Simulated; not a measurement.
Rn4+, 82 electrons, occupied as [Hg] 6p2. Calculated with a radial shooting solver on a logarithmic mesh with Libxc functionals: Dirac Kohn-Sham, BLYP, spin-unpolarised, spherical densities, finite nucleus; open shells are shared between the two j in proportion to 2j + 1; Fermi nuclear charge, rms radius 5.6915 fm.

Unscreened Slater integrals over Kohn-Sham orbitals (cm^-1). Large and small components are both included.

integral          value
F0(6p3/2,6p3/2)   91738
F2(6p3/2,6p3/2)   50654
F0(6p3/2,6p1/2)   95824
G2(6p3/2,6p1/2)   50938
F0(6p3/2,6s1/2)  100110
G1(6p3/2,6s1/2)   61050
F0(6p3/2,5d5/2)  111200
F2(6p3/2,5d5/2)   37600
G1(6p3/2,5d5/2)   12397
G3(6p3/2,5d5/2)   11529
F0(6p1/2,6p1/2)  100830
F0(6p1/2,6s1/2)  106200
G1(6p1/2,6s1/2)   72733
F0(6p1/2,5d5/2)  120510
G3(6p1/2,5d5/2)   16547
F0(6s1/2,6s1/2)  112890
F0(6s1/2,5d5/2)  131960
G2(6s1/2,5d5/2)   26613
F0(5d5/2,5d5/2)  182840
F2(5d5/2,5d5/2)   96722
F4(5d5/2,5d5/2)   65342

Cost: the run behind this took 0.16 s on one thread of Arm Neoverse V2. The host was shared, so the time is rough.
